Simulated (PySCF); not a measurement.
# Finite-field polarisability of Ga⁻ (gallium, charge -1)

[Ar] 3d10 4s2 4p2, high-spin 3P determinant. Calculation: PySCF 2.14, in aug-cc-pVDZ-DK (6s5p3d, 36 functions); the spin-free X2C one-electron Hamiltonian (Gaussian nucleus). Frozen: [Ar] 3d10. Energy changes in a uniform field (μhartree):

```csv
axis,F (au),HF,MP2,CCSD,CCSD(T)
x,0.0014,-99.202,-93.034,-94.004,-93.890
x,0.0028,-396.685,-372.060,-375.908,-375.450
y,0.0008,-101.059,-91.198,-95.076,-94.811
y,0.0016,-405.686,-364.535,-380.485,-379.295
z,0.0008,-101.059,-91.198,-95.076,-94.811
z,0.0016,-405.686,-364.535,-380.485,-379.295
```

Task: Derive α along x at CCSD(T) from the two fields.

Result: With ΔE = −αF²/2 − γF⁴/24, α = −(16 ΔE(F) − ΔE(2F))/(6F²) = 95.82 bohr³.

Task: And the mean polarisability at each level?

Result: HF 244.0, MP2 221.7, CCSD 230.0, CCSD(T) 229.5 bohr³.

The polarisability of an anion needs two sets of diffuse s and p functions; this basis lacks them, so these values show the method and not the converged property.

A double-zeta set is small for polarisabilities.
